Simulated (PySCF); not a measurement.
PySCF input:

```python
from pyscf import gto, scf, dft

mol = gto.M(
    atom='''
    C     0.00751336    1.37087273    0.17539980
    C    -1.14438497    0.35348504    0.23860383
    S    -0.00513306   -1.04373398   -0.26528146
    C     1.14640594    0.33962309    0.24881721
    H     0.00839729    2.10697436    0.97620320
    H     0.01493500    1.89327114   -0.78020484
    H    -1.99362645    0.46471405   -0.42827414
    H    -1.47835350    0.10685418    1.24474232
    H     2.00284367    0.44053075   -0.41045608
    H     1.46838097    0.08902300    1.25788018
    H     0.00234600   -0.78550894   -1.59231227
    ''',
    basis='def2-tzvpd',
    charge=1,
    spin=0,
    verbose=4,
)

mf = dft.RKS(mol, xc='m062x').density_fit(auxbasis='def2-universal-jkfit')
mf.grids.level = 4
mf.conv_tol = 1e-9
mf.max_cycle = 100
mf.max_memory = 1500
mf.kernel()
if not mf.converged:
    mf = mf.newton()
    mf.kernel(mf.make_rdm1())
mf.analyze()
```

**Question.** What final total energy does it print?

**Answer.** -516.39596 Eh (M06-2X/def2-TZVPD).

It need not be the lowest isomer of its formula.
